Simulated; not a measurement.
A set of 12 reactions (ligand exchange), with CCSD(T)/CBS values in kJ/mol:

```tsv
reaction	ΔE
`B[AsH2]` + `C[Si](O)(O)O` → `BO[Si](C)(O)O` + `[AsH3]`	-111.0
`O[SiH](O)/C=C\[SiH2]Cl` + `O[SiH](O)F` → `O[SiH](F)O[SiH2]Cl` + `C=C[SiH](O)O`	-118.8
`[SiH3][GeH3]` + `C[NH][GeH3]` → `C[N]([SiH3])[GeH3]` + GeH₄	-38.1
`O[SiH2][GeH2][F]` + `FBS` → `O[SiH2]SBF` + `[F][GeH3]`	-57.8
`[SiH3]O[CH2][AlH][Cl]` + `CC(C)N` → `CC(C)[NH][AlH][Cl]` + `CO[SiH3]`	-109.0
`CNBS` + H–F → `CNBF` + H₂S	-64.1
`[BH2][Ga]([BH2])[F]` + `NC[TeH]` → `BNC[TeH]` + `[BH2][GaH][F]`	-173.9
`C=[C]([AlH2])BO` + `BCS` → `BCSBO` + `C=[CH][AlH2]`	-89.9
`BNBNC` + `O[SiH2][GeH3]` → `BO[SiH2][GeH3]` + `CNBN`	-18.8
`O[Si](O)(F)N[SiH2]Cl` + `C[SiH2]O` → `C[SiH2]O[SiH2]Cl` + `N[Si](O)(O)F`	-55.2
`[SiH3][SiH2][SeH]` + `C[Si](O)(O)Br` → `C[Si](O)(Br)O[SiH3]` + `[SiH3][SeH]`	-100.6
`C=CCN[SiH2]Cl` + `O[SiH](O)F` → `O[SiH](F)O[SiH2]Cl` + `C=CCN`	-47.0
```

Isolated molecules relaxed with PBE0-D4/def2-TZVP; ΔE leaves out vibrations. CCSD(T)/CBS is the MP2 limit (def2-TZVPP, def2-QZVPP) plus CCSD(T) − MP2 in def2-TZVPP, frozen cores. This one scheme is used for every species. Functionals use def2-TZVPP. B3LYP here is the variant with VWN-RPA as its local correlation; programs differ in this. Elements past krypton have def2 core potentials. For As, Br, Ga, Ge, Se, Te outer-core shells are correlated without core-valence functions, which leaves a few kJ/mol of doubt a bond. Scalar relativity is left out up to krypton. One conformer a species, not always the lowest. Close contacts that the SMILES don't draw, and that count in the energies: S···B 2.14 Å in `BCSBO`.

Task: Give the mean, mean absolute and largest difference (level minus CCSD(T)/CBS, kJ/mol) for: PBE-D4, r2SCAN-D4, PBE0-D4, B2PLYP, r2SCAN, PBE0, B3LYP, HF/def2-TZVPP, MP2/def2-TZVPP, SCS-MP2/def2-TZVPP, CCSD/def2-TZVPP, MP2/def2-QZVPP, SCS-MP2/def2-QZVPP, CCSD/CBS(def2). (Estimate.)

Result: the program gave:
```tsv
level	mean	mean absolute	largest
PBE-D4	7.5	10.8	28.3
r2SCAN-D4	0.1	4.7	-11.0
PBE0-D4	4.8	6.7	19.2
B2PLYP	-3.2	4.2	-10.8
r2SCAN	0.2	4.7	-10.5
PBE0	5.1	6.7	20.5
B3LYP	-1.7	6.4	-16.0
HF/def2-TZVPP	-10.7	17.8	39.7
MP2/def2-TZVPP	-3.5	4.8	-10.2
SCS-MP2/def2-TZVPP	-5.1	5.6	-11.9
CCSD/def2-TZVPP	-2.0	3.4	-8.8
MP2/def2-QZVPP	-3.3	4.5	-9.5
SCS-MP2/def2-QZVPP	-4.9	5.5	-12.5
CCSD/CBS(def2)	-0.8	2.9	8.5
```

The largest T1 diagnostic in the set is 0.014, for `[BH2][GaH][F]` (customary mark 0.02).

CCSD(T)/CBS is a level of theory with its own doubt, and the functionals carry their triple-zeta basis error, so these figures describe this set and don't rank the functionals.

Wall times of runs on species here (2 to 15 atoms): PBE-D4/def2-TZVPP single point (46 runs), 0.2 to 23 s each on 2 to 4 threads, plus one NVIDIA H100 GPU for 6 of the runs; r2SCAN-D4/def2-TZVPP single point (46 runs), 0.45 to 21 s each on 2 to 4 threads, plus one NVIDIA H100 GPU for 6 of the runs; PBE0-D4/def2-TZVP relaxation (46 runs), 0.6 s to 3.2 min each on 2 to 4 threads, plus one NVIDIA H100 GPU for 7 of the runs; PBE0-D4/def2-TZVP vibrational analysis (34 runs), 1.2 s to 9.5 min each on 2 to 4 threads, plus one NVIDIA H100 GPU for one of the runs. They ran on various AMD EPYC, Arm Neoverse and Intel Xeon processors (where recorded). Some hosts and some GPUs were shared, so the times are rough. The program was a development build.
